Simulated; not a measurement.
Cost and result for the atomization energy of CH₅BO₂S (`COB(O)S`) (10 atoms, 9 bonds).

```tsv
atom	x (Å)	y (Å)	z (Å)
C1	-0.666	-1.412	-0.358
O2	0.118	-0.322	-0.793
B3	0.408	0.729	0.016
O4	1.169	1.750	-0.462
S5	-0.206	0.796	1.735
H6	-1.670	-1.085	-0.071
H7	-0.200	-1.917	0.494
H8	-0.746	-2.115	-1.186
H9	1.428	1.596	-1.376
H10	0.366	1.980	2.001
```

The species carries charge 0 and has multiplicity 1. The structure was optimised at the PBE0-D4/def2-TZVP level. It is one conformer, not always the lowest. Program: an electronic-structure code. Hardware: A = 2 threads of an AMD EPYC 7R13 on a shared host; B = 2 threads of an AMD EPYC 7R13 on a shared host and a share of an NVIDIA H100 80 GB. Times are those of one run each, without the atoms' runs, and a repeat can differ threefold. Electronic energies, without spin–orbit coupling; frozen cores. CCSD(T)/CBS extrapolates def2-TZVPP and def2-QZVPP, and its time is that of the two runs behind it. T1 = 0.012. B3LYP takes the VWN-RPA correlation (the form of Gaussian; ORCA's B3LYP/G).

CCSD(T)/CBS is a level of theory with its own doubt, some kJ/mol a heavy atom from the limit and from the frozen cores, so smaller differences don't rank the functionals.

| level | functions | wall time | atomization (kcal/mol) | difference from CCSD(T)/CBS | per bond |
| --- | --- | --- | --- | --- | --- |
| PBE-D4/def2-TZVPP (with forces) [A] | 236 | 3.4 s | 973.9 | 23.1 | 2.6 |
| PBE0-D4/def2-TZVPP [A] | 236 | 4.3 s | 952.8 | 2.0 | 0.2 |
| r2SCAN-D4/def2-TZVPP (with forces) [A] | 236 | 6.5 s | 957.7 | 6.9 | 0.8 |
| B2PLYP/def2-TZVPP [A] | 236 | 9 s | 942.1 | -8.7 | -1.0 |
| B3LYP-D4/def2-TZVPP (with forces) [A] | 236 | 9.6 s | 950.3 | -0.5 | -0.1 |
| CCSD(T)/def2-TZVPP [B] | 236 | 12 s | 926.4 | -24.4 | -2.7 |
| ωB97X-V/def2-TZVPP [A] | 236 | 12 s | 953.4 | 2.6 | 0.3 |
| ωB97M-V/def2-TZVPP (with forces) [A] | 236 | 18 s | 957.2 | 6.4 | 0.7 |
| CCSD(T)/def2-QZVPP [B] | 448 | 25 s | 940.8 | -10.0 | -1.1 |
| CCSD(T)/CBS(def2) | – | 37 s | 950.8 | 0.0 | 0.0 |

In def2-TZVPP, CCSD(T) changes the Hartree–Fock value by +235.8 kcal/mol (the triples alone add +15.2 kcal/mol) and MP2 changes it by +259.1 kcal/mol; breaking electron pairs costs correlation energy, which Hartree–Fock lacks. The D4 term adds +7.3 kcal/mol with B3LYP and +3.8 kcal/mol with PBE0; it sums over pairs of atoms, weighted by their polarisabilities, and B3LYP, whose exchange is more repulsive, gets the larger term. From PBE to PBE0 (25 % exact exchange), in def2-TZVPP and without D4, the atomization energy moves by −20.4 kcal/mol: exact exchange takes away binding that semilocal exchange gives to molecules.
